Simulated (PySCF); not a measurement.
**Gas-phase XPS of B(NH2Me)F3, computed**

Species: B(NH2Me)F3, CH₅BF₃N.
Bonds: B1–N2, B1–F9, B1–F10, B1–F11, N2–C3. Hydrogens: H4, H5 on N2; H6, H7, H8 on C3.

Method: PySCF 2.14.0, delta-SCF UKS SCAN, pcX-2 on the ionised atom, pcseg-1 elsewhere, spin-free X2C. These are vertical core ionisation energies against the vacuum level, from separate self-consistent calculations with and without the core hole.

Q: Give the core binding energies atom by atom.

A: 
```json
{"atom(s)": "F9/F10/F11", "bonded to": "B", "level": "F 1s", "binding energy (eV)": "692.02", "count": "3"}
{"atom(s)": "N2", "bonded to": "C, 2 H and B", "level": "N 1s", "binding energy (eV)": "408.12", "count": "1"}
{"atom(s)": "C3", "bonded to": "N and 3 H", "level": "C 1s", "binding energy (eV)": "293.05", "count": "1"}
{"atom(s)": "B1", "bonded to": "3 F and N", "level": "B 1s", "binding energy (eV)": "199.43", "count": "1"}
```

Q: Which effective nuclear charge Zeff reproduces each element's mean 1s value in the hydrogen-like formula E = 13.606 eV × Zeff²?

A: B (Z = 5): mean 199.4 eV, Zeff = 3.83, Z − Zeff = 1.17; C (Z = 6): mean 293.1 eV, Zeff = 4.64, Z − Zeff = 1.36; N (Z = 7): mean 408.1 eV, Zeff = 5.48, Z − Zeff = 1.52; F (Z = 9): mean 692.0 eV, Zeff = 7.13, Z − Zeff = 1.87. Means run over the listed sites, weighted by atom count.

One atom of each set of topologically equivalent atoms was ionised and stands for the set; in this conformer not all members are related by symmetry, and their own values weren't computed. Isolated species at its PBE0-D3(BJ)/def2-SVP geometry, gas phase.

Cost: the PySCF run behind this (11 atoms in its input) needed 27 s of wall time on one thread of Arm Neoverse V1, with a peak memory of 0.5 GiB. The host was shared with other jobs.
